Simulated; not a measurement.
Reactions of FH₇OSi₃ (`O[SiH](F)[SiH2][SiH3]`).

Calculated with an electronic-structure code (gas phase, PBE0-D4/def2-TZVP geometries, no zero-point term in ΔE). CCSD(T)/CBS adds triple-zeta CCSD(T) − MP2 to the extrapolated MP2 energy (def2 sets, frozen cores). This one scheme is used for every species. Open shells (•) are unrestricted, without spin–orbit coupling. Elements past krypton have def2 core potentials. For Te outer-core shells are correlated without core-valence functions, which leaves a few kJ/mol of doubt a bond. Scalar relativity is left out up to krypton. One conformer a species, not always the lowest.

Order these by ΔE at CCSD(T)/CBS, lowest first. (Estimate.)
A. `O[SiH](F)[SiH2][SiH3]` + NH₃ → `N[SiH](F)[SiH2][SiH3]` + H₂O
B. `O[SiH](F)[SiH2][SiH3]` + H₂Te → `O[SiH](F)[TeH]` + `[SiH3][SiH3]`
C. `O[SiH](F)[SiH2][SiH3]` + `C[O][Zn][OH]` → `C[O][Zn][O][SiH3]` + `O[SiH](F)[SiH3]`
D. `O[SiH](F)[SiH2][SiH3]` + `CBO` → `CBO[SiH2][SiH3]` + `O[SiH2]F`
E. `O[SiH](F)[SiH2][SiH3]` + `BN[SiH2]Cl` → `BN([SiH2][SiH3])[SiH2]Cl` + `O[SiH2]F`
F. `O[SiH](F)[SiH2][SiH3]` + `F[CH]1[CH2][AlH]1` → `F[CH]1[CH2][Al]1[SiH3]` + `O[SiH](F)[SiH3]`
G. `O[SiH](F)[SiH2][SiH3]` → `[SiH3]`• + `O[SiH](F)[SiH2]`•

C (-99.3 kJ/mol), D (-76.8 kJ/mol), B (-65.4 kJ/mol), E (-44.5 kJ/mol), F (-9.6 kJ/mol), A (+36.6 kJ/mol), G (+326.9 kJ/mol).

Largest T1 diagnostic: 0.017, for `C[O][Zn][OH]`.

Wall times of runs on species here: PBE0-D4/def2-TZVP vibrational analysis (16 runs), 0.8 s to 5 min each. They ran on 2 to 4 threads of various AMD EPYC, Arm Neoverse and Intel Xeon processors (where recorded), plus one NVIDIA H100 GPU for one of the runs. Some shared hosts and GPUs; development build.
